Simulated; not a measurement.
Results of a calculation; reference values are marked as such.
Problem. These are the eigenvalues of the occupied orbitals of an atom or ion with whole-number occupations (eV). Code: a radial shooting solver on a logarithmic mesh with Libxc functionals. Model: scalar-relativistic Kohn-Sham, exchange-only LDA, spin-polarised, spherical densities, point nucleus.

1s down: -99415.20
1s up: -99415.19
2s up: -18778.84
2s down: -18778.70
2p up: -16049.82
2p down: -16049.71
3s up: -5213.305
3s down: -5210.984
3p up: -4441.413
3p down: -4439.023
3d up: -3704.735
3d down: -3702.852
4s up: -1826.614
4s down: -1823.136
4p up: -1568.772
4p down: -1565.471
4d up: -1288.183
4d down: -1284.949
4f up: -985.5645
4f down: -982.0342

Which element is it, and in what charge state? The configuration may be excited. Open shells, if any, are filled with parallel spins first.

Solution. Z = 86, radon, charge +28: Rn28+ in [Kr] 4d10 4f12. The list shows which subshells hold electrons but not how many an open one holds; the 1s level, -3653.4 hartree, gives Z - s = 85.5 by -(Z - s)^2/2, which with screening and relativity narrows Z to a few neighbours, and the depths of the outer levels then fix element, charge and occupations together.

Run time: the calculation behind this needed 0.24 s of wall time on one thread (processor not recorded).
